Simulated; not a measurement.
`FCOC(F)(F)F` + H₂O → `OC(F)(F)F` + `OCF` at 298.15 K and 1 bar (formal hydrolysis of a C–O bond).

Calculated with an electronic-structure code (gas phase, PBE0-D4/def2-TZVP geometries, no zero-point term in ΔE). CCSD(T)/CBS adds triple-zeta CCSD(T) − MP2 to the extrapolated MP2 energy (def2 sets, frozen cores). This one scheme is used for every species. Each species was taken in one conformer, which may not be the lowest.

```
      species  CCSD(T)/CBS energy (Eh)  H − E (kJ/mol)  S (J/(mol·K))
`FCOC(F)(F)F`               -551.64457           152.3          341.6
          H₂O                -76.37941            66.4          188.7
  `OC(F)(F)F`               -413.21409            90.7          289.8
        `OCF`               -214.81254           130.4          256.5
```

H − E and S are ideal-gas, rigid-rotor, harmonic terms from PBE0-D4/def2-TZVP, for one conformer and one mirror image of each species. 1 Eh = 2625.50 kJ/mol, R = 8.31446 J/(mol·K).

**Question.** By hand: ΔE, ΔH, ΔS and ΔG.

**Answer.** ΔE = (-413.21409) + (-214.81254) − (-551.64457) − (-76.37941) = -0.00265 Eh = -7.0 kJ/mol. Δ(H − E) = 90.7 + 130.4 − 152.3 − 66.4 = 2.4, so ΔH = -4.6 kJ/mol. ΔS = 289.8 + 256.5 − 341.6 − 188.7 = 16.0 J/(mol·K). ΔG = -4.6 − 298.15 × (16.0)/1000 = -9.4 kJ/mol.

**Question.** By hand: the equilibrium constant, and the temperature at which ΔG would vanish if ΔH and ΔS stayed fixed.

**Answer.** log₁₀ K = −ΔG/(RT ln 10) = 1.6. ΔH and −TΔS have one sign here, so there is no such temperature. One of them is within its doubt of zero, so this could turn.

TΔS isn't small against ΔH here. A doubt of 5 kJ/mol in ΔE shifts log₁₀ K by 0.9 here. Other conformers and mirror images would add mixing entropy, several J/(mol·K) or more a flexible species. Modes under 60 cm⁻¹, often nearly free rotors, make the harmonic entropy too high. These are equilibria of isolated gas molecules and say nothing of rates. Largest T1 diagnostic: 0.012 (customary marks: 0.02 for closed shells, 0.045 for open ones).

Wall-clock times of runs on species here (3 to 9 atoms): PBE0-D4/def2-TZVP relaxation (4 runs), 0.8 to 31 s each; PBE0-D4/def2-TZVP vibrational analysis (4 runs), 0.8 s to 2.3 min each. They ran on 2 to 4 threads of Arm Neoverse V1 (where recorded). Some hosts were shared with other jobs. The program was a development build.
